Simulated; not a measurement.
Al2(mu-Cl)2(Me)4 (C₄H₁₂Al₂Cl₂), SMILES [CH3][Al]([CH3])[Cl].[Al]([CH3])([Cl])[CH3] (of the two monomers; the molecule is their bridged dimer), neutral, multiplicity 1. Atoms are numbered in the order given.

```xyz
20

Al     1.6475    -0.0239    -0.0053
Al    -1.6521     0.0186    -0.0015
Cl     0.0189     1.6432    -0.0154
C      2.4791    -0.0331     1.7526
H      3.1076    -0.9285     1.8919
H      1.7304    -0.0231     2.5605
H      3.1299     0.8465     1.8907
C      2.4982    -0.0367    -1.7540
H      3.1295    -0.9316    -1.8841
H      3.1492     0.8435    -1.8872
H      1.7583    -0.0299    -2.5700
Cl    -0.0235    -1.6486    -0.0118
C     -2.4796     0.0310     1.7583
H     -3.1307    -0.8480     1.8993
H     -3.1072     0.9270     1.8976
H     -1.7291     0.0218     2.5645
C     -2.5068     0.0276    -1.7483
H     -3.1608    -0.8511    -1.8770
H     -1.7689     0.0159    -2.5659
H     -3.1358     0.9239    -1.8799
```
Charge 0, spin multiplicity 1.

Geometry optimised at PBE0-D3(BJ)/def2-SVP. The isomer is the one that the SMILES or the coordinates give; other isomers of the formula were not compared.

Two levels are set side by side: PBE-D3(BJ)/def2-SVP and PBE0-D3(BJ)/def2-SVP. Each level has its own optimised geometry; the coordinates shown are those of the second. Differences are taken from unrounded values.

| quantity | PBE0-D3(BJ) |
|---|---|
| mean bond length (Å) | 1.516 |
| bond Al1–Cl3 (Å) | 2.331 |
| bond Al1–C4 (Å) | 1.945 |
| bond Al1–C8 (Å) | 1.945 |
| bond Al1–Cl12 (Å) | 2.331 |
| bond Al2–Cl3 (Å) | 2.331 |
| bond Al2–Cl12 (Å) | 2.331 |
| bond Al2–C13 (Å) | 1.945 |
| bond Al2–C17 (Å) | 1.945 |
| bond C4–H5 (Å) | 1.103 |
| bond C4–H6 (Å) | 1.101 |
| bond C4–H7 (Å) | 1.103 |
| bond C8–H9 (Å) | 1.103 |
| bond C8–H10 (Å) | 1.103 |
| bond C8–H11 (Å) | 1.101 |
| bond C13–H14 (Å) | 1.103 |
| bond C13–H15 (Å) | 1.103 |

Q: What does PBE-D3(BJ) give, and how far is it from PBE0-D3(BJ)? (An estimate is asked for; the answer gives what the named calculation found.)

A: 
| quantity | PBE-D3(BJ) | PBE-D3(BJ) minus PBE0-D3(BJ) |
|---|---|---|
| mean bond length (Å) | 1.527 | 0.010 |
| bond Al1–Cl3 (Å) | 2.347 | 0.016 |
| bond Al1–C4 (Å) | 1.956 | 0.011 |
| bond Al1–C8 (Å) | 1.955 | 0.011 |
| bond Al1–Cl12 (Å) | 2.347 | 0.016 |
| bond Al2–Cl3 (Å) | 2.347 | 0.016 |
| bond Al2–Cl12 (Å) | 2.347 | 0.016 |
| bond Al2–C13 (Å) | 1.956 | 0.011 |
| bond Al2–C17 (Å) | 1.955 | 0.011 |
| bond C4–H5 (Å) | 1.111 | 0.008 |
| bond C4–H6 (Å) | 1.109 | 0.008 |
| bond C4–H7 (Å) | 1.111 | 0.008 |
| bond C8–H9 (Å) | 1.111 | 0.008 |
| bond C8–H10 (Å) | 1.111 | 0.008 |
| bond C8–H11 (Å) | 1.109 | 0.008 |
| bond C13–H14 (Å) | 1.111 | 0.008 |
| bond C13–H15 (Å) | 1.111 | 0.008 |

GGA bonds tend to be longer and softer than those of functionals with exact exchange. Differences between two approximate levels are no errors against the true value.
